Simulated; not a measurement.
Ionisation ladder of lead, from Pb XXIII to Pb XLIV. Each ion is in the ground configuration listed by NIST, and IE = E(next ion) - E(this ion). Calculated with a radial shooting solver on a logarithmic mesh with Libxc functionals: Dirac Kohn-Sham, BLYP, spin-unpolarised, spherical densities, finite nucleus; open shells fill j = l - 1/2 first; Fermi nuclear charge, rms radius 5.5012 fm.

[
 {"species": "Pb XXIII", "configuration": "[Kr] 4d10 4f13 5s1", "E (hartree)": "-20728.6583", "IE, Delta-SCF (eV)": "637.74", "-e(HOMO) (eV)": "622.81", "HOMO": "5s1/2", "<r> HOMO (bohr)": "0.760", "IE, NIST (eV)": "650", "kind": "theory", "error (eV)": "-12.3"},
 {"species": "Pb XXIV", "configuration": "[Kr] 4d10 4f13", "E (hartree)": "-20705.2217", "IE, Delta-SCF (eV)": "722.41", "-e(HOMO) (eV)": "697.85", "HOMO": "4f7/2", "<r> HOMO (bohr)": "0.425", "IE, NIST (eV)": "690", "kind": "theory", "error (eV)": "+32.4"},
 {"species": "Pb XXV", "configuration": "[Kr] 4d10 4f12", "E (hartree)": "-20678.6735", "IE, Delta-SCF (eV)": "772.34", "-e(HOMO) (eV)": "747.18", "HOMO": "4f7/2", "<r> HOMO (bohr)": "0.419", "IE, NIST (eV)": "750", "kind": "theory", "error (eV)": "+22.3"},
 {"species": "Pb XXVI", "configuration": "[Kr] 4d10 4f11", "E (hartree)": "-20650.2904", "IE, Delta-SCF (eV)": "823.46", "-e(HOMO) (eV)": "797.71", "HOMO": "4f7/2", "<r> HOMO (bohr)": "0.413", "IE, NIST (eV)": "810", "kind": "theory", "error (eV)": "+13.5"},
 {"species": "Pb XXVII", "configuration": "[Kr] 4d10 4f10", "E (hartree)": "-20620.0288", "IE, Delta-SCF (eV)": "875.74", "-e(HOMO) (eV)": "849.41", "HOMO": "4f7/2", "<r> HOMO (bohr)": "0.407", "IE, NIST (eV)": "870", "kind": "theory", "error (eV)": "+5.7"},
 {"species": "Pb XXVIII", "configuration": "[Kr] 4d10 4f9", "E (hartree)": "-20587.8458", "IE, Delta-SCF (eV)": "929.17", "-e(HOMO) (eV)": "902.27", "HOMO": "4f7/2", "<r> HOMO (bohr)": "0.401", "IE, NIST (eV)": "930", "kind": "theory", "error (eV)": "-0.8"},
 {"species": "Pb XXIX", "configuration": "[Kr] 4d10 4f8", "E (hartree)": "-20553.6993", "IE, Delta-SCF (eV)": "983.74", "-e(HOMO) (eV)": "956.27", "HOMO": "4f7/2", "<r> HOMO (bohr)": "0.396", "IE, NIST (eV)": "990", "kind": "theory", "error (eV)": "-6.3"},
 {"species": "Pb XXX", "configuration": "[Kr] 4d10 4f7", "E (hartree)": "-20517.5476", "IE, Delta-SCF (eV)": "1039.4", "-e(HOMO) (eV)": "1011.4", "HOMO": "4f7/2", "<r> HOMO (bohr)": "0.390", "IE, NIST (eV)": "1050", "kind": "theory", "error (eV)": "-10.6"},
 {"species": "Pb XXXI", "configuration": "[Kr] 4d10 4f6", "E (hartree)": "-20479.3498", "IE, Delta-SCF (eV)": "1103.4", "-e(HOMO) (eV)": "1074.6", "HOMO": "4f5/2", "<r> HOMO (bohr)": "0.382", "IE, NIST (eV)": "1120", "kind": "theory", "error (eV)": "-16.6"},
 {"species": "Pb XXXII", "configuration": "[Kr] 4d10 4f5", "E (hartree)": "-20438.7996", "IE, Delta-SCF (eV)": "1161.7", "-e(HOMO) (eV)": "1132.4", "HOMO": "4f5/2", "<r> HOMO (bohr)": "0.377", "IE, NIST (eV)": "1180", "kind": "theory", "error (eV)": "-18.3"},
 {"species": "Pb XXXIII", "configuration": "[Kr] 4d10 4f4", "E (hartree)": "-20396.1071", "IE, Delta-SCF (eV)": "1221.1", "-e(HOMO) (eV)": "1191.2", "HOMO": "4f5/2", "<r> HOMO (bohr)": "0.372", "IE, NIST (eV)": "1240", "kind": "theory", "error (eV)": "-18.9"},
 {"species": "Pb XXXIV", "configuration": "[Kr] 4d10 4f3", "E (hartree)": "-20351.2324", "IE, Delta-SCF (eV)": "1281.6", "-e(HOMO) (eV)": "1251.2", "HOMO": "4f5/2", "<r> HOMO (bohr)": "0.368", "IE, NIST (eV)": "1300", "kind": "theory", "error (eV)": "-18.4"},
 {"species": "Pb XXXV", "configuration": "[Kr] 4d10 4f2", "E (hartree)": "-20304.1360", "IE, Delta-SCF (eV)": "1343.1", "-e(HOMO) (eV)": "1312.1", "HOMO": "4f5/2", "<r> HOMO (bohr)": "0.363", "IE, NIST (eV)": "1360", "kind": "theory", "error (eV)": "-16.9"},
 {"species": "Pb XXXVI", "configuration": "[Kr] 4d10 4f1", "E (hartree)": "-20254.7791", "IE, Delta-SCF (eV)": "1405.6", "-e(HOMO) (eV)": "1374.2", "HOMO": "4f5/2", "<r> HOMO (bohr)": "0.359", "IE, NIST (eV)": "1430", "kind": "theory", "error (eV)": "-24.4"},
 {"species": "Pb XXXVII", "configuration": "[Kr] 4d10", "E (hartree)": "-20203.1230", "IE, Delta-SCF (eV)": "1704.1", "-e(HOMO) (eV)": "1674.6", "HOMO": "4d5/2", "<r> HOMO (bohr)": "0.383", "IE, NIST (eV)": "1704", "kind": "theory", "error (eV)": "+0.1"},
 {"species": "Pb XXXVIII", "configuration": "[Kr] 4d9", "E (hartree)": "-20140.4982", "IE, Delta-SCF (eV)": "1763.6", "-e(HOMO) (eV)": "1733.8", "HOMO": "4d5/2", "<r> HOMO (bohr)": "0.380", "IE, NIST (eV)": "1760", "kind": "theory", "error (eV)": "+3.6"},
 {"species": "Pb XXXIX", "configuration": "[Kr] 4d8", "E (hartree)": "-20075.6871", "IE, Delta-SCF (eV)": "1823.7", "-e(HOMO) (eV)": "1793.5", "HOMO": "4d5/2", "<r> HOMO (bohr)": "0.377", "IE, NIST (eV)": "1819", "kind": "theory", "error (eV)": "+4.7"},
 {"species": "Pb XL", "configuration": "[Kr] 4d7", "E (hartree)": "-20008.6681", "IE, Delta-SCF (eV)": "1884.3", "-e(HOMO) (eV)": "1853.9", "HOMO": "4d5/2", "<r> HOMO (bohr)": "0.375", "IE, NIST (eV)": "1884", "kind": "theory", "error (eV)": "+0.3"},
 {"species": "Pb XLI", "configuration": "[Kr] 4d6", "E (hartree)": "-19939.4197", "IE, Delta-SCF (eV)": "1945.6", "-e(HOMO) (eV)": "1914.9", "HOMO": "4d5/2", "<r> HOMO (bohr)": "0.372", "IE, NIST (eV)": "1945", "kind": "theory", "error (eV)": "+0.6"},
 {"species": "Pb XLII", "configuration": "[Kr] 4d5", "E (hartree)": "-19867.9207", "IE, Delta-SCF (eV)": "2007.4", "-e(HOMO) (eV)": "1976.4", "HOMO": "4d5/2", "<r> HOMO (bohr)": "0.370", "IE, NIST (eV)": "2004", "kind": "theory", "error (eV)": "+3.4"},
 {"species": "Pb XLIII", "configuration": "[Kr] 4d4", "E (hartree)": "-19794.1503", "IE, Delta-SCF (eV)": "2103.2", "-e(HOMO) (eV)": "2071.4", "HOMO": "4d3/2", "<r> HOMO (bohr)": "0.360", "IE, NIST (eV)": "2101", "kind": "theory", "error (eV)": "+2.2"},
 {"species": "Pb XLIV", "configuration": "[Kr] 4d3", "E (hartree)": "-19716.8578", "IE, Delta-SCF (eV)": "2167.3", "-e(HOMO) (eV)": "2135.2", "HOMO": "4d3/2", "<r> HOMO (bohr)": "0.358", "IE, NIST (eV)": "2163", "kind": "theory", "error (eV)": "+4.3"}
]

Reference values: NIST Atomic Spectra Database (exp. = measured, semi-emp. = semi-empirical, theory = theoretical value adopted there). The ionisation energy per charge of the ion left behind rises most, in proportion, at Pb XXXVII ([Kr] 4d10), from 39.045 to 46.057 eV. Spin polarisation and multiplet splitting are left out, so open shells lie too high by an amount that depends on their filling.

Beside tabulated values, note that spin-unpolarised runs miss the spin-polarisation part of the exchange energy of open shells.

Run times: 23 timed runs behind this needed 0.08 to 0.11 s of wall time each (median 0.1 s), on one thread (processor not recorded).
